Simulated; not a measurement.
`CN[BH][SnH3]` + NH₃ → `CNBN` + `[SnH4]`  (cleavage of the B–Sn bond)

Computed with an electronic-structure code on PBE0-D4/def2-TZVP structures; ΔE is electronic, products minus reactants. CCSD(T)/CBS is the MP2 limit (def2-TZVPP, def2-QZVPP) plus CCSD(T) − MP2 in def2-TZVPP, frozen cores. This one scheme is used for every species. Functionals use def2-TZVPP. B3LYP here is the variant with VWN-RPA as its local correlation; programs differ in this. def2 core potentials past Kr. For Sn outer-core shells are correlated without core-valence functions, which leaves a few kJ/mol of doubt a bond. One conformer a species, not always the lowest.

`CN[BH][SnH3]`:

```xyz
12

C     1.730   -1.383   -0.212
N     0.799   -0.310    0.070
B    -0.535   -0.262   -0.284
Sn   -1.772    1.529    0.273
H     2.135   -1.808    0.711
H     2.566   -1.032   -0.822
H     1.209   -2.170   -0.756
H     1.214    0.458    0.577
H    -0.994   -1.192   -0.886
H    -2.417    2.350   -1.084
H    -3.105    1.141    1.276
H    -0.830    2.680    1.137
```

NH₃:

Cartesian coordinates in Å:
```
N -0.220 -0.153 -0.087
H 0.513 -0.119 -0.785
H -0.483 0.804 0.115
H 0.190 -0.533 0.757
```

`CNBN`:

Cartesian coordinates in Å:
```
C 0.726 1.428 -0.666
N 0.501 0.070 -0.242
B -0.659 -0.409 0.394
N -0.820 -1.755 0.787
H 1.592 1.879 -0.169
H 0.883 1.503 -1.749
H -0.150 2.028 -0.416
H 1.266 -0.555 -0.438
H -1.552 0.363 0.612
H -0.133 -2.476 0.649
H -1.654 -2.077 1.239
```

`[SnH4]`:

Cartesian coordinates in Å:
```
Sn 0.000 0.000 0.000
H 1.479 -0.550 -0.643
H -1.062 0.393 -1.273
H 0.276 1.382 0.957
H -0.693 -1.226 0.959
```

| level | ΔE (kJ/mol) | difference from CCSD(T)/CBS |
| --- | --- | --- |
| revPBE-D4 | -79.7 | -3.4 |
| BLYP-D4 | -85.5 | -9.2 |
| r2SCAN-D4 | -89.3 | -13.0 |
| B3LYP-D4 | -89.9 | -13.6 |
| CAM-B3LYP-D4 | -97.5 | -21.2 |
| ωB97X-V | -90.4 | -14.1 |
| ωB97M-V | -90.7 | -14.4 |
| PBE | -83.0 | -6.7 |
| revPBE | -79.7 | -3.4 |
| r2SCAN | -89.9 | -13.6 |
| B3LYP | -93.6 | -17.3 |
| r2SCAN0 | -92.6 | -16.3 |
| HF/def2-SVP | -116.8 | -40.5 |
| MP2/def2-SVP | -102.0 | -25.7 |
| HF/def2-TZVPP | -107.7 | -31.4 |
| CCSD(T)/def2-TZVPP | -81.8 | -5.5 |
| CCSD(T)/CBS | -76.3 | 0 |

Q: What do rigid-rotor, harmonic-oscillator terms from PBE0-D4/def2-TZVP frequencies (298.15 K, 1 bar) make of the CCSD(T)/CBS value? (Best estimate.)

A: The calculation gave: ΔZPE = -5.0 kJ/mol, ΔH = -84.0 kJ/mol, ΔS = -16 J/(mol·K), ΔG = -79.1 kJ/mol.

Largest T1 diagnostic among the species: 0.014.

In def2-TZVPP, CCSD(T) changes the Hartree–Fock value by +25.9 kJ/mol (the triples alone add +3.6 kJ/mol) and MP2 changes it by +26.5 kJ/mol. From BLYP to BHLYP (50 % exact exchange), in def2-TZVPP and without D4, ΔE moves by −11.6 kJ/mol. Leaving LDA and LC-ωPBE aside and taking each functional with its dispersion term where it has one, the values, not all of them listed here, spread over 18.0 kJ/mol, from B97M-V to revPBE-D4. LDA lies −11.5 kJ/mol from PBE without D4.

CCSD(T)/CBS has its own doubt, a few kJ/mol and more with outer-core shells, so smaller differences from it don't rank the levels.

Wall times of runs on species here (4 to 12 atoms): BLYP-D4/def2-TZVPP single point (4 runs), 0.46 to 2.9 s each; LC-wPBE/def2-TZVPP single point (4 runs), 0.75 to 3.1 s each; CCSD(T)/def2-SVP single point (4 runs), 0.51 to 7.5 s each; B97M-V/def2-TZVPP single point (4 runs), 1.2 to 13 s each; PBE0-D4/def2-TZVP relaxation (4 runs), 2.4 to 27 s each; PBE0-D4/def2-TZVP vibrational analysis (4 runs), 7.5 s to 2.6 min each. They ran on 2 to 4 threads of various AMD EPYC and Arm Neoverse processors. The hosts were shared with other jobs. The program was a development build.
